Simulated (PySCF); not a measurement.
Al(H)2(Me)(AsH3) (CH₈AlAs), SMILES [AsH3].[CH3][AlH2] (of its parts, which are bonded in the computed structure), neutral, multiplicity 1.

Geometry optimised at PBE-D3(BJ)/def2-SVP. The structure was generated by enumeration; whether it is a known compound was not checked.

Computed with PBE-D3(BJ)/def2-SVP (PySCF).

Frequencies are harmonic and unscaled.

List the normal modes with their intensities. (An estimate is asked for; the answer gives what the named calculation found.)


```json
[
 {"mode": "1", "ν (cm⁻¹)": "77", "IR (km/mol)": "0.2", "moving atoms (share of kinetic energy)": "C 42 %, H 36 %, Al 12 %, As 10 %"},
 {"mode": "2", "ν (cm⁻¹)": "87", "IR (km/mol)": "0.1", "moving atoms (share of kinetic energy)": "H 93 %"},
 {"mode": "3", "ν (cm⁻¹)": "103", "IR (km/mol)": "0.0", "moving atoms (share of kinetic energy)": "H 98 %"},
 {"mode": "4", "ν (cm⁻¹)": "173", "IR (km/mol)": "0.2", "moving atoms (share of kinetic energy)": "H 98 %"},
 {"mode": "5", "ν (cm⁻¹)": "187", "IR (km/mol)": "1.5", "moving atoms (share of kinetic energy)": "Al 60 %, As 26 %, H 12 %"},
 {"mode": "6", "ν (cm⁻¹)": "266", "IR (km/mol)": "10.1", "moving atoms (share of kinetic energy)": "H 82 %, Al 8 %"},
 {"mode": "7", "ν (cm⁻¹)": "382", "IR (km/mol)": "17.7", "moving atoms (share of kinetic energy)": "H 93 %"},
 {"mode": "8", "ν (cm⁻¹)": "459", "IR (km/mol)": "0.0", "moving atoms (share of kinetic energy)": "H 94 %"},
 {"mode": "9", "ν (cm⁻¹)": "529", "IR (km/mol)": "74.9", "moving atoms (share of kinetic energy)": "H 87 %, C 11 %"},
 {"mode": "10", "ν (cm⁻¹)": "604", "IR (km/mol)": "62.2", "moving atoms (share of kinetic energy)": "C 43 %, Al 30 %, H 26 %"},
 {"mode": "11", "ν (cm⁻¹)": "685", "IR (km/mol)": "425.4", "moving atoms (share of kinetic energy)": "H 79 %, C 13 %, Al 8 %"},
 {"mode": "12", "ν (cm⁻¹)": "721", "IR (km/mol)": "69.7", "moving atoms (share of kinetic energy)": "H 76 %, C 19 %"},
 {"mode": "13", "ν (cm⁻¹)": "742", "IR (km/mol)": "180.8", "moving atoms (share of kinetic energy)": "H 93 %"},
 {"mode": "14", "ν (cm⁻¹)": "887", "IR (km/mol)": "36.1", "moving atoms (share of kinetic energy)": "H 96 %"},
 {"mode": "15", "ν (cm⁻¹)": "977", "IR (km/mol)": "6.8", "moving atoms (share of kinetic energy)": "H 99 %"},
 {"mode": "16", "ν (cm⁻¹)": "978", "IR (km/mol)": "11.9", "moving atoms (share of kinetic energy)": "H 99 %"},
 {"mode": "17", "ν (cm⁻¹)": "1162", "IR (km/mol)": "12.0", "moving atoms (share of kinetic energy)": "H 80 %, C 20 %"},
 {"mode": "18", "ν (cm⁻¹)": "1381", "IR (km/mol)": "0.2", "moving atoms (share of kinetic energy)": "H 95 %"},
 {"mode": "19", "ν (cm⁻¹)": "1382", "IR (km/mol)": "1.8", "moving atoms (share of kinetic energy)": "H 96 %"},
 {"mode": "20", "ν (cm⁻¹)": "1812", "IR (km/mol)": "237.1", "moving atoms (share of kinetic energy)": "H 95 %"},
 {"mode": "21", "ν (cm⁻¹)": "1818", "IR (km/mol)": "121.5", "moving atoms (share of kinetic energy)": "H 98 %"},
 {"mode": "22", "ν (cm⁻¹)": "2182", "IR (km/mol)": "91.2", "moving atoms (share of kinetic energy)": "H 99 %"},
 {"mode": "23", "ν (cm⁻¹)": "2205", "IR (km/mol)": "50.5", "moving atoms (share of kinetic energy)": "H 99 %"},
 {"mode": "24", "ν (cm⁻¹)": "2213", "IR (km/mol)": "46.7", "moving atoms (share of kinetic energy)": "H 99 %"},
 {"mode": "25", "ν (cm⁻¹)": "2957", "IR (km/mol)": "7.6", "moving atoms (share of kinetic energy)": "H 97 %"},
 {"mode": "26", "ν (cm⁻¹)": "3045", "IR (km/mol)": "7.0", "moving atoms (share of kinetic energy)": "H 91 %, C 9 %"},
 {"mode": "27", "ν (cm⁻¹)": "3062", "IR (km/mol)": "9.6", "moving atoms (share of kinetic energy)": "H 91 %, C 9 %"}
]
```
